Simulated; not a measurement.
`[BH2][Al]1[NH]C[N]1C`, relaxed with RKS PBE0-D4/def2-TZVP from a PBE-D4/def2-SVP geometry. The force threshold is 0.005 eV/Å; the program also tests the step.

Total charge 0; spin multiplicity 1.

Start:

```xyz
14

B     3.023   -0.494    0.686
Al    1.068   -0.485   -0.090
N    -0.004   -1.280   -1.323
C    -1.122   -0.427   -0.934
N    -0.531    0.373    0.134
C    -1.345    1.283    0.879
H     3.369    0.278    1.565
H     3.879   -1.262    0.284
H    -0.095   -1.850   -2.160
H    -2.011   -1.008   -0.564
H    -1.497    0.218   -1.776
H    -0.743    1.783    1.664
H    -2.204    0.782    1.393
H    -1.786    2.090    0.242
```

```
         step  energy (eV)  largest force (eV/Å)  largest move (Å)
            1  -12449.2213                 1.300             0.000
            2  -12449.2883                 0.722             0.026
            3  -12449.3019                 0.083             0.022
            4  -12449.3022                 0.043             0.007
            5  -12449.3024                 0.017             0.004
            6  -12449.3024                 0.022             0.009
            7  -12449.3026                 0.012             0.003
            8  -12449.3028                 0.008             0.019
 9 (rejected)  -12449.1981                 2.260             0.039
           10  -12449.3028                 0.002             0.009
           11  -12449.3028                 0.061             0.036
           12  -12449.3028                 0.031             0.021
           13  -12449.3029                 0.007             0.009
14 (rejected)  -12449.3027                 0.038             0.025
           15  -12449.3029                 0.010             0.010
           16  -12449.3029                 0.009             0.004
           17  -12449.3029                 0.005             0.003
```

End:

```xyz
14

B     3.008   -0.490    0.678
Al    1.037   -0.472   -0.100
N     0.015   -1.229   -1.345
C    -1.123   -0.423   -0.920
N    -0.528    0.344    0.164
C    -1.339    1.280    0.867
H     3.336    0.217    1.588
H     3.864   -1.205    0.242
H    -0.107   -1.870   -2.104
H    -1.970   -1.035   -0.564
H    -1.501    0.237   -1.721
H    -0.754    1.772    1.647
H    -2.202    0.804    1.358
H    -1.737    2.069    0.211
```

Run time 38 s (4 threads of a server CPU on a shared host); peak host memory 0.75 GiB.
